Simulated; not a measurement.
Basis sets compared for Pd(dmpe)H2 (C₆H₁₈P₂Pd). Total charge 0; singlet. Geometry PBE0-D4/def2-SVP. The program on 6 threads of Intel Xeon on a shared host; times are rough, and most runs start from earlier orbitals.

Cartesian coordinates in Å:
```
Pd 1.7162 0.8308 -0.4721
P -0.2640 1.4914 0.5356
C -0.2003 1.6443 2.3618
C -1.2115 2.9776 0.0447
C -1.4993 0.1201 0.2782
C -0.8166 -1.2422 0.3603
P 0.7385 -1.2617 -0.6662
C 0.1169 -1.6834 -2.3389
C 1.5451 -2.8166 -0.1378
H -1.1982 1.8050 2.7993
H 0.4553 2.4884 2.6208
H 0.2472 0.7358 2.7898
H -2.1755 3.0494 0.5727
H -1.3875 2.9514 -1.0402
H -0.6059 3.8684 0.2650
H -1.9241 0.2755 -0.7286
H -2.3354 0.2011 0.9934
H -1.4972 -2.0581 0.0633
H -0.5016 -1.4507 1.3974
H -0.4735 -2.6132 -2.3396
H -0.4990 -0.8561 -2.7198
H 0.9768 -1.7931 -3.0157
H 0.8691 -3.6827 -0.2142
H 2.4294 -2.9851 -0.7689
H 1.8897 -2.7094 0.9008
H 3.1305 0.4882 -1.1064
H 2.4749 2.2248 -0.4348
```

In the def2 sets Pd takes a core potential; there is no spin–orbit coupling.

Binding counts from free atoms (Pd singlet, P quartet, C triplet, H doublet) in the same basis, without a counterpoise term.

```
           level  functions  energy (Eh)  HOMO (eV)  LUMO (eV)  binding per atom (eV)  wall time
 PBE-D4/def2-SVP        241   -1049.1208      -4.47      -0.80                   3.84      6.5 s
PBE0-D4/def2-SVP        241   -1049.1971      -5.69      -0.10                   3.79      9.5 s
```

Estimate the rows for PBE-D4/def2-TZVP, PBE0-D4/def2-TZVP.


| level | functions | energy (Eh) | HOMO (eV) | LUMO (eV) | binding per atom (eV) | wall time |
| --- | --- | --- | --- | --- | --- | --- |
| PBE-D4/def2-TZVP | 408 | -1049.6631 | -4.58 | -0.97 | 3.84 | 13 s |
| PBE0-D4/def2-TZVP | 408 | -1049.7280 | -5.77 | -0.23 | 3.78 | 26 s |
